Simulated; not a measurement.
CH₂O₂Se (SMILES O=C=O.[SeH2]), closed shell: a trajectory.

The input file, in.yaml:

```yaml
crystal:
  periodic: [false, false, false]
  atoms:
    - {symbol: O, position_ang: [1.025580, -0.081057, -1.906162]}
    - {symbol: C, position_ang: [-0.101677, 0.160774, -1.809788]}
    - {symbol: O, position_ang: [-1.228877, 0.410457, -1.735288]}
    - {symbol: Se, position_ang: [-0.052906, -0.795379, 1.608620]}
    - {symbol: H, position_ang: [-0.843346, 0.376990, 1.998871]}
    - {symbol: H, position_ang: [1.201126, -0.071683, 1.843647]}
basis:
  gaussian: {orbitals: def2-SVP}
hamiltonian: {xc: pbe0, dispersion: d4}
md: {n_steps: 40, timestep: 1.0, temperature: 500, ensemble: nve, seed: 510, initial_velocities: maxwell_boltzmann}
```

Command:

```bash
dft run in.yaml --threads 4 --pin off --events-out ev --progress --plain --max-ram 9574MiB
```

Output of the program:

```
Functional definition: PBE0
  name "PBE0"
  cite "Adamo & Barone, J. Chem. Phys. 110, 6158 (1999) doi:10.1063/1.478522"
  cite "Perdew, Burke & Ernzerhof, Phys. Rev. Lett. 77, 3865 (1996) doi:10.1103/PhysRevLett.77.3865"
  parent pbe
  parameter a = 0.25
  parameter kappa = 0.804
  parameter beta = 0.06672455060314922
  exchange = (1 - a)*pbe_x(kappa = kappa, mu = beta*pi^2/3) + a*exact_x
  correlation = pbe_c(beta = beta)
882 factors; integrals over basis functions are off by at most 4.1e-4 eV
mean field evaluation 1: about -70485.6808 eV, gradient 4.3e1 eV
mean field evaluation 2: about -70481.9682 eV, gradient 6.4e1 eV
mean field evaluation 4: about -70488.6713 eV, gradient 5.7e-1 eV
mean field evaluation 8: about -70488.7038 eV, gradient 5.1e-2 eV
mean field -70488.70381001 eV, -2590.4120860585 hartree, gradient 2.8e-5 eV, S^2 0.000000; 0 other end points of the search recorded, 0 dependent functions left out
the calculation of the forces begins
reference -70488.70382807 eV, -2590.4120867219 hartree; 29, 29 occupied and 55, 55 virtual orbitals, 882 factors
md step     0: t =     0.00 fs  T =   500.0 K  F+E_penalty+E_count = -70488.77999501 eV  E_kin = 0.258520 eV  conserved = -70488.52147501 eV  (25 SCF iters)
md step     1: t =     1.00 fs  T =   440.6 K  F+E_penalty+E_count = -70488.74769591 eV  E_kin = 0.227816 eV  conserved = -70488.51987997 eV  (31 SCF iters, 3 dispersion substeps)
md step     2: t =     2.00 fs  T =   320.6 K  F+E_penalty+E_count = -70488.68204570 eV  E_kin = 0.165753 eV  conserved = -70488.51629278 eV  (31 SCF iters, 3 dispersion substeps)
md step     3: t =     3.00 fs  T =   237.9 K  F+E_penalty+E_count = -70488.63697741 eV  E_kin = 0.122987 eV  conserved = -70488.51399051 eV  (32 SCF iters, 3 dispersion substeps)
md step     4: t =     4.00 fs  T =   254.4 K  F+E_penalty+E_count = -70488.64673515 eV  E_kin = 0.131519 eV  conserved = -70488.51521658 eV  (32 SCF iters, 3 dispersion substeps)
md step     5: t =     5.00 fs  T =   337.7 K  F+E_penalty+E_count = -70488.69326789 eV  E_kin = 0.174621 eV  conserved = -70488.51864727 eV  (30 SCF iters, 3 dispersion substeps)
md step     6: t =     6.00 fs  T =   395.1 K  F+E_penalty+E_count = -70488.72524090 eV  E_kin = 0.204257 eV  conserved = -70488.52098414 eV  (31 SCF iters, 3 dispersion substeps)
md step     7: t =     7.00 fs  T =   360.4 K  F+E_penalty+E_count = -70488.70669795 eV  E_kin = 0.186366 eV  conserved = -70488.52033178 eV  (31 SCF iters, 3 dispersion substeps)
md step     8: t =     8.00 fs  T =   249.7 K  F+E_penalty+E_count = -70488.64653128 eV  E_kin = 0.129082 eV  conserved = -70488.51744968 eV  (32 SCF iters, 3 dispersion substeps)
md step     9: t =     9.00 fs  T =   141.5 K  F+E_penalty+E_count = -70488.58791177 eV  E_kin = 0.073176 eV  conserved = -70488.51473569 eV  (32 SCF iters, 3 dispersion substeps)
md step    10: t =    10.00 fs  T =   111.6 K  F+E_penalty+E_count = -70488.57196985 eV  E_kin = 0.057688 eV  conserved = -70488.51428224 eV  (32 SCF iters, 3 dispersion substeps)
md step    11: t =    11.00 fs  T =   173.2 K  F+E_penalty+E_count = -70488.60582816 eV  E_kin = 0.089558 eV  conserved = -70488.51627019 eV  (32 SCF iters, 3 dispersion substeps)
md step    12: t =    12.00 fs  T =   271.4 K  F+E_penalty+E_count = -70488.65935462 eV  E_kin = 0.140324 eV  conserved = -70488.51903035 eV  (31 SCF iters, 3 dispersion substeps)
md step    13: t =    13.00 fs  T =   328.2 K  F+E_penalty+E_count = -70488.69022085 eV  E_kin = 0.169709 eV  conserved = -70488.52051222 eV  (32 SCF iters, 3 dispersion substeps)
md step    14: t =    14.00 fs  T =   301.8 K  F+E_penalty+E_count = -70488.67569272 eV  E_kin = 0.156064 eV  conserved = -70488.51962832 eV  (32 SCF iters, 3 dispersion substeps)
md step    15: t =    15.00 fs  T =   217.9 K  F+E_penalty+E_count = -70488.62956918 eV  E_kin = 0.112638 eV  conserved = -70488.51693152 eV  (32 SCF iters, 3 dispersion substeps)
md step    16: t =    16.00 fs  T =   151.8 K  F+E_penalty+E_count = -70488.59302448 eV  E_kin = 0.078492 eV  conserved = -70488.51453251 eV  (27 SCF iters, 3 dispersion substeps)
md step    17: t =    17.00 fs  T =   169.3 K  F+E_penalty+E_count = -70488.60211556 eV  E_kin = 0.087525 eV  conserved = -70488.51459069 eV  (32 SCF iters, 3 dispersion substeps)
md step    18: t =    18.00 fs  T =   268.1 K  F+E_penalty+E_count = -70488.65580598 eV  E_kin = 0.138634 eV  conserved = -70488.51717171 eV  (32 SCF iters, 3 dispersion substeps)
md step    19: t =    19.00 fs  T =   377.4 K  F+E_penalty+E_count = -70488.71522674 eV  E_kin = 0.195138 eV  conserved = -70488.52008831 eV  (32 SCF iters, 3 dispersion substeps)
md step    20: t =    20.00 fs  T =   416.5 K  F+E_penalty+E_count = -70488.73630002 eV  E_kin = 0.215331 eV  conserved = -70488.52096934 eV  (31 SCF iters, 3 dispersion substeps)
md step    21: t =    21.00 fs  T =   361.1 K  F+E_penalty+E_count = -70488.70582965 eV  E_kin = 0.186714 eV  conserved = -70488.51911594 eV  (30 SCF iters, 3 dispersion substeps)
md step    22: t =    22.00 fs  T =   263.6 K  F+E_penalty+E_count = -70488.65226681 eV  E_kin = 0.136313 eV  conserved = -70488.51595370 eV  (32 SCF iters, 3 dispersion substeps)
md step    23: t =    23.00 fs  T =   211.6 K  F+E_penalty+E_count = -70488.62351044 eV  E_kin = 0.109381 eV  conserved = -70488.51412932 eV  (32 SCF iters, 3 dispersion substeps)
md step    24: t =    24.00 fs  T =   254.4 K  F+E_penalty+E_count = -70488.64685929 eV  E_kin = 0.131537 eV  conserved = -70488.51532256 eV  (31 SCF iters, 3 dispersion substeps)
md step    25: t =    25.00 fs  T =   359.3 K  F+E_penalty+E_count = -70488.70432358 eV  E_kin = 0.185792 eV  conserved = -70488.51853169 eV  (30 SCF iters, 3 dispersion substeps)
md step    26: t =    26.00 fs  T =   438.4 K  F+E_penalty+E_count = -70488.74764999 eV  E_kin = 0.226659 eV  conserved = -70488.52099056 eV  (31 SCF iters, 3 dispersion substeps)
md step    27: t =    27.00 fs  T =   423.9 K  F+E_penalty+E_count = -70488.73980977 eV  E_kin = 0.219166 eV  conserved = -70488.52064340 eV  (30 SCF iters, 3 dispersion substeps)
md step    28: t =    28.00 fs  T =   325.9 K  F+E_penalty+E_count = -70488.68626978 eV  E_kin = 0.168506 eV  conserved = -70488.51776335 eV  (31 SCF iters, 3 dispersion substeps)
md step    29: t =    29.00 fs  T =   223.9 K  F+E_penalty+E_count = -70488.63060896 eV  E_kin = 0.115777 eV  conserved = -70488.51483177 eV  (31 SCF iters, 3 dispersion substeps)
md step    30: t =    30.00 fs  T =   198.0 K  F+E_penalty+E_count = -70488.61686615 eV  E_kin = 0.102367 eV  conserved = -70488.51449925 eV  (32 SCF iters, 3 dispersion substeps)
md step    31: t =    31.00 fs  T =   257.6 K  F+E_penalty+E_count = -70488.65017218 eV  E_kin = 0.133199 eV  conserved = -70488.51697318 eV  (32 SCF iters, 3 dispersion substeps)
md step    32: t =    32.00 fs  T =   335.7 K  F+E_penalty+E_count = -70488.69345439 eV  E_kin = 0.173581 eV  conserved = -70488.51987376 eV  (32 SCF iters, 3 dispersion substeps)
md step    33: t =    33.00 fs  T =   351.2 K  F+E_penalty+E_count = -70488.70232206 eV  E_kin = 0.181562 eV  conserved = -70488.52076012 eV  (31 SCF iters, 3 dispersion substeps)
md step    34: t =    34.00 fs  T =   276.8 K  F+E_penalty+E_count = -70488.66223209 eV  E_kin = 0.143122 eV  conserved = -70488.51911045 eV  (27 SCF iters, 3 dispersion substeps)
md step    35: t =    35.00 fs  T =   157.2 K  F+E_penalty+E_count = -70488.59753516 eV  E_kin = 0.081259 eV  conserved = -70488.51627637 eV  (32 SCF iters, 3 dispersion substeps)
md step    36: t =    36.00 fs  T =    71.3 K  F+E_penalty+E_count = -70488.55119952 eV  E_kin = 0.036862 eV  conserved = -70488.51433728 eV  (32 SCF iters, 3 dispersion substeps)
md step    37: t =    37.00 fs  T =    73.7 K  F+E_penalty+E_count = -70488.55279461 eV  E_kin = 0.038123 eV  conserved = -70488.51467210 eV  (32 SCF iters, 3 dispersion substeps)
md step    38: t =    38.00 fs  T =   155.3 K  F+E_penalty+E_count = -70488.59727886 eV  E_kin = 0.080290 eV  conserved = -70488.51698861 eV  (31 SCF iters, 3 dispersion substeps)
md step    39: t =    39.00 fs  T =   251.0 K  F+E_penalty+E_count = -70488.64937792 eV  E_kin = 0.129788 eV  conserved = -70488.51958999 eV  (31 SCF iters, 3 dispersion substeps)
md step    40: t =    40.00 fs  T =   288.5 K  F+E_penalty+E_count = -70488.66971972 eV  E_kin = 0.149160 eV  conserved = -70488.52055945 eV  (27 SCF iters, 3 dispersion substeps)
Total energy: -70488.66973741 eV, -2590.4108339133 hartree
Atom 0 at     1.052783    -0.040463    -2.075816 Å, force    -0.872011    -0.438366     0.697676 eV/Å
Atom 1 at    -0.073185     0.105684    -1.791426 Å, force     0.894615     0.950319    -1.055622 eV/Å
Atom 2 at    -1.181719     0.413892    -1.649917 Å, force    -0.087061    -0.500265     0.370678 eV/Å
Atom 3 at    -0.067379    -0.796446     1.626693 Å, force     0.128364    -0.333921    -0.092313 eV/Å
Atom 4 at    -1.023358     0.160423     2.194776 Å, force     0.133287     0.211565    -0.062903 eV/Å
Atom 5 at     0.995270     0.186056     1.350749 Å, force    -0.197195     0.110667     0.142484 eV/Å
Dipole moment:    -0.021327     0.145022     0.140720 e Å

[the SCF lines of later steps are left out]
```

The lines “mean field evaluation” count trial sets of orbitals through the whole run, from several starts and some on an approximate energy, so they need not fall steadily or lie above the final value.

The run took about 32 s on 4 CPU threads of an Intel Xeon 6975P-C (shared host).
